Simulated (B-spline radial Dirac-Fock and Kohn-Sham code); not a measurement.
Model: ΔSCF Dirac-Fock with Breit, self-energy and vacuum polarisation, finite nucleus, configuration average. Program: a B-spline atomic structure program. Free atoms and ions in their tabulated ground configurations, energies from the vacuum level.

Q: Order these levels by binding energy, lowest first.
A. Db⁺ 5p1/2
B. Yb⁶⁺ 4s
C. Si⁶⁺ 2s
D. Ti⁴⁺ 2p1/2
E. Fm 5p1/2
F. U⁺ 5p1/2

A: F (275.0 eV), C (293.5 eV), E (377.4 eV), A (493.6 eV), D (534.1 eV), B (592.9 eV).

Values without a named source are computed, but for edge energies of neutral atoms, which are taken from tables.
